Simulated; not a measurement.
The numbers below are computed, except where a source is named.
All-electron atom: Cm50+ in [Ar] 3d10 4s2 4p5.5 4d10 4f0.5 (fractional occupations, a model configuration). Level of theory: scalar-relativistic Kohn-Sham, BLYP, spin-polarised, spherical densities, finite nucleus; open shells are filled with parallel spins first (spin-orbit coupling, left out, can overturn this in heavy ions); Fermi nuclear charge, rms radius 5.8153 fm (a radial shooting solver on a logarithmic mesh with Libxc functionals).

Normalised radial functions P(r) = r R(r), r in bohr:

r	4s down	4p up
0.000863	0.3303	0.0114
0.001115	0.3848	0.0171
0.00144	0.4437	0.0256
0.001845	0.5029	0.0378
0.002384	0.5623	0.0564
0.003079	0.6136	0.0837
0.003946	0.6465	0.1219
0.005097	0.6500	0.1780
0.006584	0.6053	0.2563
0.008505	0.4930	0.3618
0.0109	0.3033	0.4921
0.01408	0.0186	0.6505
0.01819	-0.3363	0.8135
0.0233	-0.6868	0.9350
0.0301	-0.9395	0.9527
0.03889	-0.9243	0.7704
0.04983	-0.5314	0.3365
0.06437	0.2382	-0.3464
0.08315	1.0689	-1.0473
0.1066	1.3996	-1.3500
0.1376	0.7905	-0.8839
0.1778	-0.6322	0.3488
0.2278	-1.9215	1.6363
0.2943	-2.2310	2.1776
0.3802	-1.5060	1.6731
0.4872	-0.6274	0.8052
0.6293	-0.1418	0.2179
0.8129	-0.0157	0.0302
1.042	-0.0008	0.0020
1.346	0.0000	0.0000

4s down: eigenvalue -3793.1 eV, 3 radial nodes at r = 0.0143, 0.0600, 0.160 bohr, <r> = 0.282 bohr, 90 % of the charge inside 0.400 bohr. 4p up: eigenvalue -3359.6 eV, 2 radial nodes at r = 0.0570, 0.167 bohr, <r> = 0.299 bohr, 90 % of the charge inside 0.427 bohr.

The calculation behind this took 0.29 s (wall time) on one thread (processor not recorded).
